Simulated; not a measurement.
Species: Sg+. Configuration: [Rn] 5f14 6d3 7s2. All-electron calculation, Dirac Kohn-Sham, Slater X-alpha with alpha = 0.943, spin-unpolarised, spherical densities, finite nucleus; open shells are shared between the two j in proportion to 2j + 1; Fermi nuclear charge, rms radius 5.97 fm (estimated from 0.836 A^(1/3) + 0.57 fm). Program: a radial shooting solver on a logarithmic mesh with Libxc functionals.

Normalised radial functions P(r) = r R(r) (large component), r in bohr:

```
   r/bohr * 6p1/2, o 6p3/2, + 7s1/2 (the largest magnitude, 1.09, reaches the edge; | marks zero, & curves that meet)
 0.001918                             o&
 0.002621                             o &
  0.00358                             |o&
 0.004891                             |& *
 0.006682                             |& *
 0.009056                             |+o *
  0.01237                             +  o *
   0.0169                            +|   o *
  0.02309                           + |    &
  0.03155                           + |  * o
   0.0431                            &| o
  0.05888                       *   o |+
  0.08044                     * o     |  +
   0.1099                       o  *  | +
   0.1489                           + |o     *
   0.2035                         +   |        o*
    0.278                             &     o
   0.3797               *      o      |     +
   0.5188                o  *         |  +
   0.7087                       +     o           *
   0.9682                     +       |                  o       *
    1.323                             | +                    * o
    1.807                             |           * +  o
    2.449                             |  *   o          +
    3.346                             |*o          +
    4.571                             &     +
    6.245                             &+
    8.531                             &
```

6p1/2: eigenvalue -74.602 eV, 4 radial nodes at r = 0.0400, 0.121, 0.277, 0.604 bohr, <r> = 1.16 bohr, 90 % of the charge inside 1.66 bohr. 6p3/2: eigenvalue -48.094 eV, 4 radial nodes at r = 0.0520, 0.145, 0.323, 0.705 bohr, <r> = 1.41 bohr, 90 % of the charge inside 2.03 bohr. 7s1/2: eigenvalue -15.757 eV, 6 radial nodes at r = 0.0116, 0.0497, 0.129, 0.278, 0.570, 1.27 bohr, <r> = 2.68 bohr, 90 % of the charge inside 3.85 bohr.

Run time: the calculation behind this needed 0.18 s (wall time) on one thread (processor not recorded).
